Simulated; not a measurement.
Values are calculated unless marked as measured or tabulated.
Exchange energies: the exact (Fock) value of the Kohn-Sham orbitals and density-functional approximations, as 100 (|E| - |E exact|)/|E exact|, negative where the magnitude is too small. Species: Si3+ [Ne] 3s1; Hs2+ [Rn] 5f14 6d5 7s1; Pd [Kr] 4d10; Au+ [Xe] 4f14 5d10. Level of theory: non-relativistic Kohn-Sham, PBE, spin-polarised, spherical densities, point nucleus (a radial shooting solver on a logarithmic mesh with Libxc functionals). Every spin shell is full or empty, so the densities are truly spherical. Functionals are evaluated on that one density, not self-consistently.

functional           Si3+      Hs2+        Pd       Au+
exact (hartree)  -19.4788  -561.004  -138.957  -337.972
LDA                 -8.44     -3.33     -4.95     -3.80
B88                 +0.01     +0.03     +0.09     +0.09
RPBE                +0.08     -0.25     -0.16     -0.20
PW86                +0.56     -0.50     -0.08     -0.36
OPTX                +0.01     +2.23     +1.21     +1.91
AM05                -7.27     -3.18     -4.60     -3.60
B86b                +0.09     -0.04     +0.07     +0.03
G96                 +0.11     +0.46     +0.40     +0.49
TASK                -2.77     -1.61     -2.27     -1.82

Run times: 4 timed runs behind this took 0.1 to 0.34 s of wall time each, on one thread (processor not recorded).
